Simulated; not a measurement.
The numbers below are computed, except where a source is named.
Problem. All-electron atom: the hassium ion Hs2+ in [Rn] 5f14 6d5 7s1. Level of theory: scalar-relativistic Kohn-Sham, LDA (Slater exchange, Perdew-Zunger correlation), spin-polarised, spherical densities, finite nucleus; open shells are filled with parallel spins first (spin-orbit coupling, left out, can overturn this in heavy ions); Fermi nuclear charge, rms radius 5.97 fm (estimated from 0.836 A^(1/3) + 0.57 fm) (a radial shooting solver on a logarithmic mesh with Libxc functionals). Some entries of the table are withheld. Estimate them.

orbital,occ.,eigenvalue (Ry),r(max) (bohr),<r> (bohr)
1s up,1,-12790.19,0.005810,0.01052
1s down,1,-12790.19,0.005810,0.01052
2s up,1,-2558.627,0.03685,0.04411
2s down,1,-2558.616,0.03685,0.04411
2p up,3,-1972.869,0.03348,0.04359
2p down,3,-1972.859,0.03348,0.04359
3s up,1,-679.2982,0.1060,0.1147
3s down,1,-679.2927,0.1060,0.1147
3p up,3,-522.1043,0.1133,0.1232
3p down,3,-522.0988,0.1133,0.1232
3d up,5,-418.8422,0.09359,0.1133
3d down,5,-418.8341,0.09359,0.1133
4s up,1,-190.5088,0.2349,0.2451
4s down,1,-190.4991,0.2349,0.2451
4p up,3,-139.5471,0.2599,0.2722
4p down,3,-139.5376,0.2599,0.2721
4d up,5,-100.2392,0.2625,0.2809
4d down,5,-100.2284,0.2625,0.2809
4f up,7,-62.59131,0.2218,0.2680
4f down,7,-62.58112,0.2218,0.2680
5s up,1,-48.32219,0.4704,0.4871
5s down,1,-48.30183,0.4704,0.4871
5p up,3,-31.50219,0.5345,0.5600
5p down,3,-31.48250,0.5345,0.5599
5d up,5,-17.45758,0.5903,0.6370
5d down,5,-17.43504,0.5904,0.6366
6s up,1,-9.17331,0.9534,1.026
6s down,1,-9.07956,0.9509,1.021
6p up,3,-4.96064,1.162,1.292
6p down,3,-4.79298,1.154,1.278
5f up,7,-4.60188,(1),0.8035
5f down,7,-4.55333,(2),0.7977
7s up,1,-1.85208,2.220,2.461
6d up,5,-1.79873,1.567,1.883
7s down,0,-1.61126,2.235,2.531
6d down,0,-1.55532,1.543,1.887

Solution. 
(1) 5f up r(max) (bohr): 0.6703
(2) 5f down r(max) (bohr): 0.6696

Run time: the run behind this took 0.36 s (wall time) on one thread (processor not recorded).
